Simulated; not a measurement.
Ga2+, 29 electrons, occupied as [Ne] 3s2 3p5.5 3d10 4s1 4p0.5 (fractional occupations, a model configuration). All-electron calculation, scalar-relativistic Kohn-Sham, AM05, spin-polarised, spherical densities, finite nucleus; open shells are filled with parallel spins first; Fermi nuclear charge, rms radius 3.9973 fm. Program: a radial shooting solver on a logarithmic mesh with Libxc functionals.

Unscreened Slater integrals over Kohn-Sham orbitals (hartree). They are taken over the spin-up orbitals.

integral      value
F0(4p,4p)   0.37820
F2(4p,4p)   0.20107
F0(4p,4s)   0.40797
G1(4p,4s)   0.27123
F0(4p,3d)   0.48639
F2(4p,3d)   0.10425
G1(4p,3d)  0.041366
G3(4p,3d)  0.035562
F0(4p,3p)   0.49196
F2(4p,3p)  0.089612
G0(4p,3p)  0.022462
G2(4p,3p)  0.025631
F0(4s,4s)   0.44805
F0(4s,3d)   0.56542
G2(4s,3d)  0.060048
F0(4s,3p)   0.57372
G1(4s,3p)  0.036708
F0(3d,3d)    1.1931
F2(3d,3d)   0.55309
F4(3d,3d)   0.34431
F0(3d,3p)    1.2570
F2(3d,3p)   0.59389
G1(3d,3p)   0.73009
G3(3d,3p)   0.44488
F0(3p,3p)    1.3379
F2(3p,3p)   0.66779

Derived for the open shells (J is the average intra-shell exchange parameter used in DFT+U). 3p: J = F2/5 = 0.1336 hartree. 4p: J = F2/5 = 0.04021 hartree.

Run time: the calculation behind this took 0.24 s of wall time on one thread (processor not recorded).
